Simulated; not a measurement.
Results of a calculation; reference values are marked as such.
All-electron atom: Te+ in [Kr] 4d10 5s2 5p3.

Level of theory: scalar-relativistic Kohn-Sham, PBE, spin-polarised, spherical densities, finite nucleus; open shells are filled with parallel spins first (spin-orbit coupling, left out, can overturn this in heavy ions); Fermi nuclear charge, rms radius 4.7423 fm (a radial shooting solver on a logarithmic mesh with Libxc functionals).

Energy parts (eV):
| part | energy |
|---|---|
| total | -184873.573 |
| kinetic | 193690.141 |
| electron-nucleus | -446762.146 |
| Hartree | 72969.248 |
| exchange-correlation | -4770.816 |

Orbitals (lengths in bohr, moments of r in powers of bohr):
| orbital | occ. | eigenvalue (eV) | <1/r> |
|---|---|---|---|
| 1s up | 1 | -31635.87 | 55.57 |
| 1s down | 1 | -31635.78 | 55.57 |
| 2s up | 1 | -4858.950 | 12.72 |
| 2s down | 1 | -4858.915 | 12.72 |
| 2p up | 3 | -4362.917 | 12.18 |
| 2p down | 3 | -4362.847 | 12.18 |
| 3s up | 1 | -974.0780 | 4.545 |
| 3s down | 1 | -974.0036 | 4.545 |
| 3p up | 3 | -812.8157 | 4.323 |
| 3p down | 3 | -812.7304 | 4.323 |
| 3d up | 5 | -568.9528 | 4.088 |
| 3d down | 5 | -568.8723 | 4.088 |
| 4s up | 1 | -173.3009 | 1.822 |
| 4s down | 1 | -173.1177 | 1.821 |
| 4p up | 3 | -123.3354 | 1.663 |
| 4p down | 3 | -123.1418 | 1.664 |
| 4d up | 5 | -50.6285 | 1.366 |
| 4d down | 5 | -50.2793 | 1.373 |
| 5s up | 1 | -24.2539 | 0.6350 |
| 5s down | 1 | -22.0650 | 0.6437 |
| 5p up | 3 | -14.5315 | 0.5185 |
| 5p down | 0 | -12.2306 | 0.5149 |

The highest occupied level is 5p up at -14.531 eV. Summed over all electrons, <r^2> = 49.08 bohr^2, which gives a Langevin (diamagnetic) susceptibility term of -38.9 x 10^-6 cm^3/mol.

Timing: the calculation behind this needed 0.23 s of wall time on one thread (processor not recorded).
